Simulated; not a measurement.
AlH2(NCO) (CH2AlNO). The state is a singlet with charge 0. Geometry r2SCAN-D4/def2-TZVP, basis def2-TZVP.

```xyz
6

Al    0.8641   -0.7263    0.5055
H     1.1498   -0.5524    2.0439
H     1.5970   -1.7528   -0.4365
N    -0.3750    0.3084   -0.2188
C    -1.2104    1.0164   -0.7081
O    -2.0255    1.7067   -1.1859
```

| run | HOMO (eV) | LUMO (eV) |
| --- | --- | --- |
| A | -7.33 | -2.14 |
| B | -8.14 | -1.95 |
| C | -7.03 | -2.49 |
| D | -8.35 | -1.73 |
| E | -9.60 | -0.98 |
| F | -8.56 | -1.52 |

B3LYP takes the VWN-RPA correlation.

Question: The runs used B3LYP, BHLYP, PBE, PBE0, r2SCAN, r2SCAN0. Estimate which is which.

Answer: A r2SCAN (0 % exact exchange); B B3LYP (20 % exact exchange); C PBE (0 % exact exchange); D PBE0 (25 % exact exchange); E BHLYP (50 % exact exchange); F r2SCAN0 (25 % exact exchange). Exact exchange lowers occupied and raises empty levels; among semilocal functionals meta-GGAs tend to open the gap a little, and such runs are hard to tell apart. The gap grows from 4.53 eV (PBE) to 8.62 eV (BHLYP).

Time and hardware: 6 timed runs behind this (inputs of 6 atoms) needed 0.95 to 2.1 s of wall time each (median 1.3 s), on 2 threads of AMD EPYC 7R13. Of these: r2SCAN-D4/def2-TZVP single point, 2.1 s. The hosts were shared, so the times are rough. The program was a development build.
